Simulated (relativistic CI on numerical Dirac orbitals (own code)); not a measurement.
Computed by Dirac-Coulomb-Breit CI, separate exchange-only KLI orbitals for each configuration, model QED (radiative potential, 1s self-energy scaled to tabulated hydrogen-like ionisation energies), unscaled Slater integrals (own radial code, finite nucleus).

The strongest absorption lines from the ground level of an ion, among the configurations computed and to levels below about 29500 eV (vacuum wavelength in nm, gf): 0.04240 (0.37), 0.05251 (0.54), 0.05333 (0.58), 0.05336 (1), 0.05338 (1.7), 0.05665 (0.57), 0.06957 (2.2), 0.19207 (0.95).

Problem. Which ion is it?
A. Es XCI
B. Es XCIII
C. Bi LXXVII
D. Bh CI

Solution. B. Es XCIII has 7 electrons and the ground level 2s2 2p3 2P°_3/2; the strongest line goes to 2s2 2p2 3d 2D_5/2. The pattern of lines fixes the number of electrons, and along that sequence the line energies rise steadily with the charge (about as its square where n changes within one kind of shell, about linearly where n is kept but much faster in heavy ions where fine structure, which grows about as Z⁴, sets the gap, and irregularly where shells cross), which fixes Z. Configurations outside the model, such as inner-shell arrays, can give stronger lines. At this charge energies of transitions that change n are usually good to better than 1 %, and those within a shell (Δn = 0) to a few per cent.

LS names give the leading component of a level, which can be under half, so a name can repeat, a term be missing and a line seem to break the LS rules.

The run behind this needed 0.5 s on one thread (processor not recorded).
